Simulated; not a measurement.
BrGaH4OSi (`[SiH3][O][GaH][Br]`). Total charge 0; spin multiplicity 1.

```xyz
8

Si    1.314   -0.029   -0.432
O     0.001   -0.754    0.230
Ga   -1.657   -0.305    0.649
Br   -2.212    1.857    0.176
H     1.012    0.476   -1.799
H     1.770    1.113    0.405
H     2.401   -1.037   -0.515
H    -2.629   -1.321    1.285
```

**Question.** List the harmonic frequencies (cm⁻¹, unscaled) at PBE0-D4/def2-TZVP. (An estimate is asked.)

**Answer.** The program gave: 36, 54, 93, 184, 306, 453, 521, 586, 726, 733, 954, 955, 981, 1023, 2070, 2215, 2216, 2231.

**Question.** Is this a minimum?

**Answer.** Yes, all 18 modes are real.

**Question.** Give the ideal-gas thermochemistry at 298.15 K and 1 bar (rigid rotor, harmonic oscillator; point group Cs, symmetry number 1).

**Answer.** Zero-point energy 97.7 kJ/mol; H(298) − E = 119.3 kJ/mol; entropy 380.6 J/(mol·K), of which translation 174.8, rotation 121.1, vibration 84.6; G(298) − E = 5.8 kJ/mol. Modes under 100 cm⁻¹ are hindered rotations or soft bends, so the harmonic entropy is rough.

**Question.** And at 400, 500, 600, 800 and 1000 K?

**Answer.** 
```tsv
T (K)	H − E (kJ/mol)	S (J/mol/K)	G − E (kJ/mol)
400	130.4	412.4	-34.6
500	142.5	439.5	-77.2
600	155.7	463.4	-122.4
800	184.2	504.3	-219.3
1000	214.8	538.5	-323.7
```

**Question.** Rotational constants (cm⁻¹)?

**Answer.** 0.1115, 0.03854, 0.02893.

Wall times of runs on this molecule (8 atoms): PBE0-D4/def2-TZVP vibrational analysis, 2.5 min; PBE0-D4/def2-TZVP relaxation, 2.7 min. They ran on 4 threads (processor not recorded). The program was a development build.
